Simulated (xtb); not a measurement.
F₃Sc, triplet, geometry from GFN2-xTB (such geometries of metal compounds can be far from the true shape) (the triplet is an excited spin state: with Sc(III) d⁰, the ground state is a closed-shell singlet).

Here is a job for xtb.
```
$ xtb mol.xyz --gfn 2 --uhf 2 --etemp 10000 --json

# file mol.xyz
4

Sc    -0.00000000     0.00000000    -0.00000000
F     -1.56022411    -0.96698077     0.06599949
F     -0.00103303     1.69838251    -0.69943035
F      1.56125715    -0.73140173     0.63343086
```

**Question.** What does this run give for the dipole moment, partial charges in atom order, total energy (a free energy at this electronic temperature)?

**Answer.** 
```yaml
dipole_moment: 0.00 D
partial_charges_in_atom_order: Sc1 0.63, F2 -0.21, F3 -0.21, F4 -0.21
total energy (a free energy at this electronic temperature): -15.4450 Eh
```
